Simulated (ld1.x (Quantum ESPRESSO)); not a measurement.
PBE TM dataset for Np, scalar-relativistic all-electron reference.

ld1.x (Quantum ESPRESSO) 7.5 was run on this input:

```
&input
   title='Np', zed=93., rel=1, dft='PBE', iswitch=3,
   config='[Rn] 5f4 6d1 7s1.75 7p0',
   nld=4, rlderiv=3.60, eminld=-4.0, emaxld=5.0, deld=0.02
 /
 &inputp
   pseudotype=2, tm=.true., lloc=1,
   nlcc=.true., rcore=0.95,
   file_pseudopw='Np.UPF', file_wfcaegen='ae.wfc', file_wfcncgen='nc.wfc', file_beta='beta', file_chi='chi'
 /
4
7S  1  0   1.75   0.00  3.30  3.30  0.0
6D  3  2   1.00   0.00  2.50  2.50  0.0
5F  4  3   4.00   0.00  1.35  1.35  0.0
6P  2  1   6.00   0.00  2.20  2.20  0.0
 &test
   configts(1)='5f4 6p6 6d1 7s1.75 7p0'
 /
```

Command:

```bash
ld1.x < Np.in > Np.out
```

Output (shortened: banner, matrices, multipoles, cross overlaps and the repeated all-electron block are left out):

```
[... start of the log left out ...]
       r < 0.96 : rho core = a sin(br)/r    a=  37.99  b=   2.67

      Integrated core pseudo-charge :  20.67

      Wfc   7S  rcut= 3.295  Using Troullier-Martins method

      Wfc   6D  rcut= 2.503  Using Troullier-Martins method

      Wfc   5F  rcut= 1.340  Using Troullier-Martins method

     ------------------- End of pseudopotential generation -------------------

     Computing logarithmic derivative in   3.61890

       Warning: n=1, l=0 expected 0 nodes, found 1
       Setting wfc to zero for this iteration
       (This warning will only be printed once per wavefunction)

       Warning: n=4, l=3 expected 0 nodes, found 1
       Setting wfc to zero for this iteration
       (This warning will only be printed once per wavefunction)

       Warning: n=2, l=1 expected 0 nodes, found 1
       Setting wfc to zero for this iteration
       (This warning will only be printed once per wavefunction)

       Warning: n=3, l=2 expected 0 nodes, found 1
       Setting wfc to zero for this iteration
       (This warning will only be printed once per wavefunction)

 %%%%%%%%%%%%%%%%%%%%%%%%%%%%%%%%%%%%%%%%%%%%%%%%%%%%%%%%%%%%%%%%%%%%%%%%%%%%%%
     Error in routine run_pseudo (1):
     Errors in PS-KS equation
 %%%%%%%%%%%%%%%%%%%%%%%%%%%%%%%%%%%%%%%%%%%%%%%%%%%%%%%%%%%%%%%%%%%%%%%%%%%%%%

     stopping ...
```

The run stopped because the pseudo-atom solver did not find the valence states with the expected number of nodes, which is the usual sign of a ghost state.

The run took about 1.9 s on one core of a shared server CPU.
